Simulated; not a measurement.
Reactions of `O[SiH2]N=CF`.

Gas-phase electronic energies from the program, PBE0-D4/def2-TZVP geometries. CCSD(T)/CBS is the MP2 limit (def2-TZVPP, def2-QZVPP) plus CCSD(T) − MP2 in def2-TZVPP, frozen cores. This one scheme is used for every species. Double bonds are as drawn, so ΔE can hold a change between cis and trans. DFT in def2-TZVPP. B3LYP here is the variant with VWN-RPA as its local correlation; programs differ in this. Elements past krypton have def2 core potentials. For Ge, Sb outer-core shells are correlated without core-valence functions, which leaves a few kJ/mol of doubt a bond. Scalar relativity is left out up to krypton. Each species was taken in one conformer, which may not be the lowest.

| reaction | ωB97X-V (eV) | PBE-D4 (eV) | B3LYP-D4 (eV) | MP2/CBS(def2) (eV) |
| --- | --- | --- | --- | --- |
| `O[SiH2]/N=C/F` + `C[SiH2]O[SiH2]Cl` → `O[SiH2]O[SiH2]Cl` + `C[SiH2]/N=C/F` | -0.08 | -0.08 | -0.08 | -0.08 |
| `O[SiH2]/N=C/F` + `C=[N][SbH2]` → `C=[N][SbH][SiH2]O` + `N=CF` | 0.49 | 0.33 | 0.46 | 0.45 |
| `O[SiH2]/N=C/F` + `FC1C=C1` → `F/C=N/[SiH2]F` + `OC1C=C1` | -0.30 | -0.30 | -0.31 | -0.37 |
| `O[SiH2]/N=C/F` + `[NH2][GeH2][OH]` → `O[SiH2][NH][GeH2][OH]` + `N=CF` | -0.24 | -0.22 | -0.24 | -0.23 |

(1) Give the CCSD(T)/CBS values in the same order. (Estimate.)

Largest T1 diagnostic: 0.015, for `C=[N][SbH2]`.

Answers

(1) The program gave: -0.08, 0.44, -0.35, -0.26 eV.

Wall-clock times of runs on species here (5 to 12 atoms): PBE-D4/def2-TZVPP single point (12 runs), 0.8 to 5.5 s each on 2 to 4 threads, plus one NVIDIA H100 GPU for one of the runs; CCSD(T)/def2-QZVPP single point, 5.7 min on 2 threads. They ran on various AMD EPYC, Arm Neoverse and Intel Xeon processors (where recorded). Some hosts and some GPUs were shared, and the program was a development build.
